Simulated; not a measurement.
Reactions of `C[CH](C)[InH2]`.

Gas-phase electronic energies from the program, PBE0-D4/def2-TZVP geometries. CCSD(T)/CBS is the MP2 limit (def2-TZVPP, def2-QZVPP) plus CCSD(T) − MP2 in def2-TZVPP, frozen cores. This one scheme is used for every species. DFT in def2-TZVPP. B3LYP here is the variant with VWN-RPA as its local correlation; programs differ in this. Open shells (•) are unrestricted, without spin–orbit coupling. def2 core potentials past Kr. For I, In, Se outer-core shells are correlated without core-valence functions, which leaves a few kJ/mol of doubt a bond. Scalar relativity is left out up to krypton. One conformer a species, not always the lowest.

| reaction | CCSD(T)/CBS(def2) (kcal/mol) |
| --- | --- |
| `C[CH](C)[InH2]` → `C[CH]C`• + `[InH2]`• | 61.6 |
| `C[CH](C)[InH2]` + `NB(O)F` → `CC(C)OB(N)F` + `[InH3]` | ? |
| `C[CH](C)[InH2]` + `O[SiH](F)F` → `CC(C)O[SiH](F)F` + `[InH3]` | ? |
| `C[CH](C)[InH2]` + `N=C[SiH3]` → `C/N=C\[SiH3]` + `C[CH2][InH2]` | 3.7 |
| `C[CH](C)[InH2]` + H–F → `C[CH](F)[InH2]` + CH₄ | 10.1 |
| `C[CH](C)[InH2]` + HI → `[InH2][I]` + `CCC` | ? |
| `C[CH](C)[InH2]` + CH₃OH → `C[O][InH2]` + `CCC` | -18.3 |
| `C[CH](C)[InH2]` + `FB(Cl)[SeH]` → `C[Se]B(F)Cl` + `C[CH2][InH2]` | -1.6 |
| `C[CH](C)[InH2]` + H₂ → `C[CH2][InH2]` + CH₄ | -17.2 |

Problem. Fill in the missing values. (An estimate is asked.)

Solution. The program gave: `C[CH](C)[InH2]` + `NB(O)F` → `CC(C)OB(N)F` + `[InH3]`: +6.8 kcal/mol; `C[CH](C)[InH2]` + `O[SiH](F)F` → `CC(C)O[SiH](F)F` + `[InH3]`: +9.5 kcal/mol; `C[CH](C)[InH2]` + HI → `[InH2][I]` + `CCC`: -47.5 kcal/mol.

Largest T1 diagnostic: 0.018, for `[InH2]`•.

Wall times of runs on species here (2 to 16 atoms): PBE0-D4/def2-TZVPP single point (22 runs), 0.05 to 7 s each on 2 to 4 threads, plus one NVIDIA H100 GPU for 2 of the runs; PBE0-D4/def2-TZVP vibrational analysis (21 runs), 0.15 s to 10 min each on 2 to 4 threads, plus one NVIDIA H100 GPU for one of the runs. They ran on various AMD EPYC, Arm Neoverse and Intel Xeon processors (where recorded). Some hosts and some GPUs were shared, so the times are rough. The program was a development build.
